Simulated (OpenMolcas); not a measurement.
## Worked example: vertical ionisation energy of C3H7B (SMILES C=CBC)

The species is C3H7B (11 atoms), meant as a singlet with charge 0. As SMILES, `C=CBC`. Geometry: relaxed at PBE0-D4/def2-TZVP. This is one conformer, not always the lowest.

Both states at this one shape; open shells run unrestricted unless said. 1 Eh = 27.2114 eV.

| level | program | singlet C3H7B (Eh) | doublet C3H7B+ (Eh) |
| --- | --- | --- | --- |
| HF/3-21G | OpenMolcas | -141.554053 | -141.217039 |
| PBE/6-31G* (spherical functions) | OpenMolcas | -143.125233 | -142.752930 |
| B3LYP/6-31G* (Cartesian functions) | OpenMolcas | -143.360245 | -142.981465 |
| CCSD(T)/6-31G* (spherical functions), open shells restricted, 4 core orbitals frozen | OpenMolcas | -142.853685 | -142.477354 |

Work out the vertical ionisation energy at each level.


1. HF/3-21G: -141.217039 − (-141.554053) = 0.337014 Eh = 9.17 eV.
2. PBE/6-31G* (spherical functions): -142.752930 − (-143.125233) = 0.372303 Eh = 10.13 eV.
3. B3LYP/6-31G* (Cartesian functions): -142.981465 − (-143.360245) = 0.378780 Eh = 10.31 eV.
4. CCSD(T)/6-31G* (spherical functions), open shells restricted: -142.477354 − (-142.853685) = 0.376331 Eh = 10.24 eV.

No measured value is set beside it here; the levels span 9.17 to 10.31 eV. Hartree–Fock favours the state with fewer electron pairs, since it lacks pair correlation.

Run times: 8 timed runs behind this (inputs of 11 atoms) needed 1.6 s to 2.3 min of wall time each (median 24 s), on one thread of Intel Xeon 6975P-C (Granite Rapids) or Intel Xeon Platinum 8259CL (Skylake/Cascade Lake). Launch command of the longest: `pymolcas run.inp > run.log`. The hosts were shared with other jobs.
